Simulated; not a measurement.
Lr XXXI, configuration [Xe] 4f14 5d5. Method: scalar-relativistic Kohn-Sham, PBEsol, spin-polarised, spherical densities, finite nucleus; open shells are filled with parallel spins first (spin-orbit coupling, left out, can overturn this in heavy ions); Fermi nuclear charge, rms radius 5.95 fm (estimated from 0.836 A^(1/3) + 0.57 fm); computed with a radial shooting solver on a logarithmic mesh with Libxc functionals.

Unscreened Slater integrals over Kohn-Sham orbitals (hartree). They are taken over the spin-up orbitals.

| integral | value |
|---|---|
| F0(5d,5d) | 1.4550 |
| F2(5d,5d) | 0.77156 |
| F4(5d,5d) | 0.53502 |
| F0(5d,5p) | 1.5094 |
| F2(5d,5p) | 0.79901 |
| G1(5d,5p) | 1.0075 |
| G3(5d,5p) | 0.64357 |
| F0(5d,5s) | 1.5719 |
| G2(5d,5s) | 0.72100 |
| F0(5d,4f) | 1.8119 |
| F2(5d,4f) | 0.55211 |
| F4(5d,4f) | 0.28092 |
| G1(5d,4f) | 0.15600 |
| G3(5d,4f) | 0.16942 |
| G5(5d,4f) | 0.14421 |
| F0(5p,5p) | 1.5736 |
| F2(5p,5p) | 0.84710 |
| F0(5p,5s) | 1.6484 |
| G1(5p,5s) | 1.0739 |
| F0(5p,4f) | 1.9241 |
| F2(5p,4f) | 0.62994 |
| G2(5p,4f) | 0.18629 |
| G4(5p,4f) | 0.17654 |
| F0(5s,5s) | 1.7419 |
| F0(5s,4f) | 2.0867 |
| G3(5s,4f) | 0.24219 |
| F0(4f,4f) | 3.1831 |
| F2(4f,4f) | 1.6707 |
| F4(4f,4f) | 1.0862 |
| F6(4f,4f) | 0.79332 |

Derived for the open shells (J is the average intra-shell exchange parameter used in DFT+U). 5d: Racah B = F2/49 - 5 F4/441 = 0.009680 hartree, C = 35 F4/441 = 0.04246 hartree, C/B = 4.39, F4/F2 = 0.693, J = (F2 + F4)/14 = 0.09333 hartree.

Run time: the run behind this took 0.27 s (wall time) on one thread (processor not recorded).
